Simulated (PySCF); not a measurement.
C2H5BCl2, SMILES CCB(Cl)Cl.

Geometry optimised at B3LYP-D3(BJ)/def2-SVP. The values are those of a single conformer.

Two levels are set side by side: PBE/def2-TZVP (PySCF) and CAM-B3LYP/def2-TZVP (PySCF). Same geometry, gas phase. Differences are taken from unrounded values.

```csv
quantity,CAM-B3LYP,PBE,PBE minus CAM-B3LYP
orbital gap (eV),10.23,5.30,-4.93
highest occupied level (eV),-10.29,-7.48,2.80
lowest empty level (eV),-0.05,-2.18,-2.13
dipole moment (D),1.53,1.44,-0.09
mean polarisability (bohr³),61.3,64.2,2.9
```

PBE's occupied levels lie high since its potential decays too fast outside the molecule; exact exchange lowers them and widens the gap. Loosely held outer electrons make PBE densities more polarisable. Differences between two approximate levels are no errors against the true value.

Rough cost on one machine, each run with all the roots and properties that it gave: CAM-B3LYP against PBE within a factor of 2.
